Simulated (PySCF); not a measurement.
Eu(III) with different ligands

Computed with PySCF 2.14.0, PBE0, def2-SVP on the ligands, density fitting, scalar-relativistic core potentials, no spin-orbit coupling, vacuum. The metal has lcecp-1-SVP with ECP52. Each complex is relaxed within the symmetry of a template of the same shape. Distances are means of the shortest metal–ligand contacts, charges and spins Mulliken's; removal energies are rigid, with the ligand's formal charge and no counterpoise, so too large; for an anion taken off a cation in vacuum most of it is the attraction of opposite charges, and multiply charged cations can part far more cheaply with an electron moved from ligand to metal. lcecp potentials hold a fixed number of 4f electrons in the core, out of states, spins and gaps. Ligands: NC cyanide bound by N.

```csv
complex,point group,M–first ligand (Å),charge on M (e),dipole (D),removal of one first-named ligand (eV),"strongest infrared band, degenerate modes summed (cm⁻¹)",unstable modes (below −25 cm⁻¹)
Eu(NH2)3,nearly D3h,2.210,0.92,0.05,10.47,537,0
```

Problem. Order these by the energy to remove one first-named ligand, lowest first.
A. Eu(NC)3
B. Eu(CN)3
C. Eu(SH)3
D. Eu(CH3)3
E. Eu(OH)3

Solution. B (8.77), A (8.86), C (9.01), D (9.33), E (11.05).

Problem. What else do they give?

Solution. 
| complex | point group | M–first ligand (Å) | charge on M (e) | dipole (D) | removal of one first-named ligand (eV) | strongest infrared band, degenerate modes summed (cm⁻¹) | unstable modes (below −25 cm⁻¹) |
| --- | --- | --- | --- | --- | --- | --- | --- |
| Eu(CH3)3 | C3 | 2.395 | 1.09 | 4.53 | 9.33 | – | not given |
| Eu(SH)3 | nearly C3h | 2.612 | 0.85 | 0.37 | 9.01 | 312 | 0 |
| Eu(NC)3 | D3h | 2.236 | 1.40 | 0.00 | 8.86 | 2130 | 0 (lowest -18 cm⁻¹, within noise) |
| Eu(CN)3 | D3h | 2.383 | 1.44 | 0.00 | 8.77 | 367 | 0 (lowest -23 cm⁻¹, within noise) |
| Eu(OH)3 | C3v | 2.083 | 1.09 | 0.35 | 11.05 | 379 | 0 |

Members with unstable modes aren't minima as they stand: saddle points kept by symmetry or, where the modes are soft, flat surfaces and noise. Moved off a saddle point of the template and relaxed again: Eu(CH3)3, Eu(SH)3, Eu(NH2)3. One start shape was tried for each, so a minimum needn't be the lowest isomer.

Run times: 20 timed runs behind this (inputs of 7 to 13 atoms) needed 0.9 s to 4.5 min of wall time each (median 36 s), on 2 threads of various Arm Neoverse and Intel Xeon processors. The hosts were shared, so the times are rough.
